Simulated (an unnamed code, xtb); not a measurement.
One start, two levels: C3H9Ge (intended: SMILES C[C](C)[GeH3]), torsions set: C1-C2-C3-H8 = -60 deg, C1-C2-Ge4-H11 = 90 deg.

```xyz
13

C     -1.4174    -0.0683     0.6881
C     -0.0556    -0.1055     0.0997
C      0.9349    -1.0271     0.7197
Ge     0.4467     1.0433    -1.3567
H     -1.8446    -1.0708     0.7670
H     -1.3990     0.3401     1.7039
H     -2.0854     0.5445     0.0857
H      1.1033    -0.7808     1.7705
H      0.6053    -2.0599     0.6395
H      1.9071    -0.9536     0.2173
H      1.0071     2.3354    -0.8423
H      1.5181     0.4695    -2.2439
H     -0.7210     1.3333    -2.2483
```
Charge 0, spin multiplicity 2.

With GFN2-xTB as run in xtb the first stationary point (minimum) lies 2.72 kJ/mol below the start; the intended bonds are there; point group Cs.

**Question.** What does B3LYP (VWN5)/def2-TZVP, unrestricted as run in the unnamed code give from the same start?

**Answer.** The same connectivity: the first stationary point (minimum) lies 9.46 kJ/mol below the start; the intended bonds are there; point group Cs.
Bond lengths (Å): C1–C2 1.494, C1–H5 1.098, C1–H6 1.101, C1–H7 1.091, C2–C3 1.494, C2–Ge4 1.940, C3–H8 1.101, C3–H9 1.098, C3–H10 1.091, Ge4–H11 1.550, Ge4–H12 1.543, Ge4–H13 1.543; angles (°): C2–C1–H5 111.1, C2–C1–H6 111.3, C2–C1–H7 113.2, H5–C1–H6 105.9, H5–C1–H7 107.8, H6–C1–H7 107.3, C1–C2–C3 117.0, C1–C2–Ge4 121.3, C3–C2–Ge4 121.2, C2–C3–H8 111.3, C2–C3–H9 111.1, C2–C3–H10 113.2, H8–C3–H9 105.9, H8–C3–H10 107.3 (the first ones only). GFN2-xTB: This xTB method has no spin polarisation; the multiplicity only sets the occupations.
B3LYP (VWN5): <S²> = 0.75. Bonds are judged by distance (1.2 times the sum of covalent radii, 1.32 for bridging hydrogen, 1.5 where pieces are held stiffly; atoms across a flat four-ring of two O, N, S or halogen bridges, and doubly bridged s-block atoms, are not joined).
